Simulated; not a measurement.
Results of a calculation; reference values are marked as such.
All-electron atom: the rutherfordium ion Rf13+ in [Hg] 5f5 6p5.75 6f0.25 (fractional occupations, a model configuration).

Level of theory: scalar-relativistic Kohn-Sham, Wu-Cohen GGA, spin-polarised, spherical densities, point nucleus; open shells are filled with parallel spins first (spin-orbit coupling, left out, can overturn this in heavy ions) (a radial shooting solver on a logarithmic mesh with Libxc functionals).

Energy parts (eV):
| part | energy |
|---|---|
| total | -1046771.25 |
| kinetic | 1321259.77 |
| electron-nucleus | -2708565.71 |
| Hartree | 356303.92 |
| exchange-correlation | -15769.23 |

Orbitals (lengths in bohr, moments of r in powers of bohr; r(90%) holds 90 % of the orbital's charge):
orbital  occ.  eigenvalue (eV)   <1/r>       <r^4>  r(90%)
1s up       1        -158576.4   158.3   9.735e-08  0.0211
1s down     1        -158576.4   158.3   9.735e-08  0.0211
2s up       1        -31383.03   37.29  0.00001248  0.0739
2s down     1        -31382.96   37.29  0.00001248  0.0739
2p up       3        -24685.10   28.35  0.00001338  0.0752
2p down     3        -24685.02   28.35  0.00001338  0.0752
3s up       1        -8429.376   13.49   0.0004406   0.180
3s down     1        -8428.094   13.49   0.0004405   0.180
3p up       3        -6622.691   11.04   0.0005948   0.194
3p down     3        -6621.302   11.05   0.0005947   0.194
3d up       5        -5368.855   10.07   0.0004697   0.183
3d down     5        -5367.731   10.07   0.0004696   0.183
4s up       1        -2497.226   5.911    0.008388   0.373
4s down     1        -2496.385   5.909    0.008387   0.373
4p up       3        -1910.824   4.969     0.01270   0.414
4p down     3        -1910.106   4.968     0.01269   0.414
4d up       5        -1432.841   4.473     0.01547   0.437
4d down     5        -1432.025   4.473     0.01543   0.436
4f up       7        -963.3561   4.133     0.01488   0.434
4f down     7        -962.1061   4.133     0.01483   0.434
5s up       1        -796.1742   2.779      0.1261   0.730
5s down     1        -792.4507   2.787      0.1253   0.729
5p up       3        -602.6656   2.345      0.2119   0.833
5p down     3        -598.1387   2.350      0.2111   0.832
5d up       5        -430.4517   2.022      0.3505   0.948
5d down     5        -425.5901   2.025      0.3511   0.948
6s up       1        -306.4043   1.358       1.715    1.40
6s down     1        -302.8313   1.349       1.745    1.41
5f up       5        -266.0024   1.659      0.7295    1.15
5f down     0        -261.2394   1.656      0.7446    1.15
6p up       3        -244.1301   1.145       3.061    1.62
6p down  2.75        -241.3862   1.136       3.125    1.63
6f up    0.25        -131.0293  0.7716       14.54    2.41
6f down     0        -129.5652  0.7677       14.82    2.42

The highest occupied level is 6f up at -131.03 eV. The configuration is held as typed, so some empty levels lie below it. Spin moment in Bohr magnetons: 5.5. The density falls to 0.001 e/bohr^3 at r = 2.54 bohr.

Cost: the calculation behind this needed 0.48 s on one thread (processor not recorded).
